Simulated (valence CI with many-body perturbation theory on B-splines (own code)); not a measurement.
Level structure of Hs27+

Calculated by configuration interaction combined with many-body perturbation theory (CI+MBPT): three valence electrons over a frozen Dirac-Fock core [Xe] 4f14 5d10, a basis of 7 s, 7 p, 7 d, 7 f, 4 g, 2 h functions for each j, with the one-electron correlation potential Σ1, the two-electron term Σ2, the three-electron term Σ3, Breit, model QED; selected CI, second order for the rest, scaled by the run's own slope (own B-spline code, finite nucleus).

No measured spectrum was set against this ion. As an estimate, large intervals hold to a few tenths of a per cent, small ones and those within an open d or f shell to about a per cent. Excitations out of the core, of the other parity, are not computed and may begin above about 146 eV (a cautious bound); beyond it only levels of the ground parity were kept, without lifetimes. The start configuration was taken from a lighter ion of the sequence.

Levels 1 to 45 of 189, with energies above the lowest level, (5f5/2^3) J=9/2. "Leading %" is the weight of the configuration and term that name the level; weights of strongly mixed levels are sums over their largest components and can fall short. In the jj column 3d3/2^4 stands for four electrons in 3d with j = 3/2.

```tsv
No.	Configuration	Term	J	E (eV)	Leading %	g	Second component	Leading jj
1	5f3	4I°	9/2	0.000	64	0.803	30 % 5f3 2H°	5f5/2^3 (96 %)
2	5f2 6s	4H	7/2	2.709	85	0.701	14 % 5f2 6s 2G	5f5/2^2 6s (98 %)
3	5f3	2D°	3/2	2.993	41	0.782	37 % 5f3 4F°	5f5/2^3 (96 %)
4	5f2 6s	4H	9/2	3.802	49	0.984	30 % 5f2 6s 2H	5f5/2^2 6s (96 %)
5	5f2 6s	4F	3/2	4.577	76	0.504	22 % 5f2 6s 2D	5f5/2^2 6s (94 %)
6	5f3	4G°	5/2	4.739	43	0.793	31 % 5f3 2F°	5f5/2^3 (89 %)
7	5f2 6s	4F	5/2	5.407	48	1.054	25 % 5f2 6s 2D	5f5/2^2 6s (94 %)
8	5f3	4I°	11/2	5.647	89	0.977	10 % 5f3 2H°	5f5/2^2 5f7/2 (98 %)
9	5f3	2G°	9/2	7.389	35	1.003	26 % 5f3 4I°	5f5/2^2 5f7/2 (95 %)
10	5f3	2K°	13/2	8.307	46	1.023	46 % 5f3 4I°	5f5/2^2 5f7/2 (87 %)
11	5f3	4F°	5/2	8.356	66	0.997	18 % 5f3 2D°	5f5/2^2 5f7/2 (96 %)
12	5f3	4S°	3/2	8.418	40	1.314	30 % 5f3 4F°	5f5/2^2 5f7/2 (98 %)
13	5f3	2G°	7/2	8.647	52	0.999	26 % 5f3 4F°	5f5/2^2 5f7/2 (98 %)
14	5f 6s2	2F°	5/2	8.890	88	0.823	11 % 5f3 4G°	5f5/2 6s^2 (88 %)
15	5f2 6s	4H	11/2	9.350	87	1.124	12 % 5f2 6s 2H	5f5/2 5f7/2 6s (98 %)
16	5f2 6s	4H	9/2	9.740	46	1.052	21 % 5f2 6s 2G	5f5/2 5f7/2 6s (97 %)
17	5f3	4G°	7/2	9.797	59	1.068	23 % 5f3 4F°	5f5/2^2 5f7/2 (94 %)
18	5f3	2K°	15/2	9.893	43	1.044	37 % 5f3 2L°	5f5/2^2 5f7/2 (89 %)
19	5f2 6s	4P	1/2	9.929	69	2.311	20 % 5f2 6s 2S	5f5/2^2 6s (90 %)
20	5f2 6s	4F	7/2	9.999	84	1.174	11 % 5f2 6s 2G	5f5/2 5f7/2 6s (99 %)
21	5f3	4D°	1/2	10.893	61	0.254	39 % 5f3 2P°	5f5/2^2 5f7/2 (99 %)
22	5f3	4D°	3/2	10.919	44	1.061	34 % 5f3 2D°	5f5/2^2 5f7/2 (93 %)
23	5f3	4D°	5/2	10.942	41	1.131	34 % 5f3 2D°	5f5/2^2 5f7/2 (93 %)
24	5f2 6s	2H	9/2	10.955	51	1.066	30 % 5f2 6s 4F	5f5/2 5f7/2 6s (98 %)
25	5f3	2H°	11/2	11.075	41	1.051	40 % 5f3 2I°	5f5/2^2 5f7/2 (94 %)
26	5f2 6s	4F	5/2	11.104	48	1.017	36 % 5f2 6s 2F	5f5/2 5f7/2 6s (94 %)
27	5f2 6s	2G	7/2	11.518	44	0.988	39 % 5f2 6s 2F	5f5/2 5f7/2 6s (96 %)
28	5f3	2H°	9/2	11.869	31	1.104	27 % 5f3 4G°	5f5/2^2 5f7/2 (77 %)
29	5f2 6s	4H	13/2	12.522	59	1.165	41 % 5f2 6s 2I	5f5/2 5f7/2 6s (78 %)
30	5f3	4I°	13/2	12.848	54	1.031	42 % 5f3 2K°	5f5/2 5f7/2^2 (89 %)
31	5f2 6s	4P	3/2	13.223	63	1.366	20 % 5f2 6s 2D	5f5/2 5f7/2 6s (95 %)
32	5f2 6s	4P	5/2	13.231	49	1.272	35 % 5f2 6s 2F	5f5/2 5f7/2 6s (99 %)
33	5f2 6s	2I	11/2	13.650	65	0.981	33 % 5f2 6s 2H	5f5/2 5f7/2 6s (95 %)
34	5f3	2H°	9/2	14.314	40	1.074	27 % 5f3 4F°	5f5/2 5f7/2^2 (95 %)
35	5f3	4F°	7/2	14.490	33	1.141	26 % 5f 6s2 2F°	5f5/2 5f7/2^2 (58 %)
36	5f2 6s	2P	3/2	14.551	37	1.266	32 % 5f2 6s 4P	5f5/2 5f7/2 6s (91 %)
37	5f3	4I°	15/2	14.705	52	1.076	46 % 5f3 2L°	5f5/2 5f7/2^2 (78 %)
38	5f3	2H°	11/2	14.917	69	1.085	12 % 5f3 4G°	5f5/2 5f7/2^2 (91 %)
39	5f 6s2	2F°	7/2	14.950	38	1.092	26 % 5f3 2G°	5f5/2 5f7/2^2 (50 %)
40	5f3	4S°	3/2	15.181	35	1.263	32 % 5f3 2D°	5f5/2 5f7/2^2 (95 %)
41	5f2 6s	2P	1/2	15.732	78	1.075	19 % 5f2 6s 4P	5f5/2 5f7/2 6s (95 %)
42	5f3	2D°	5/2	16.159	70	1.181	19 % 5f3 4F°	5f5/2 5f7/2^2 (97 %)
43	5f3	2H°	9/2	16.403	45	1.071	33 % 5f3 4G°	5f5/2 5f7/2^2 (88 %)
44	5f3	4D°	7/2	16.637	57	1.292	31 % 5f 6s2 2F°	5f5/2^2 5f7/2 (33 %)
45	5f3	2P°	1/2	16.902	61	0.404	39 % 5f3 4D°	5f5/2 5f7/2^2 (99 %)
```

Where two levels of one J and parity lie close, their mixing, g and order are uncertain.

The ionisation energy to 5f2 3H_4 of the next ion comes out as 693.38 eV. All 189 levels together are meant to be complete up to 146.024 eV.

Time and hardware: the run behind this took 3.3 min on one thread of Arm Neoverse N1. The host was shared, so the time is rough.
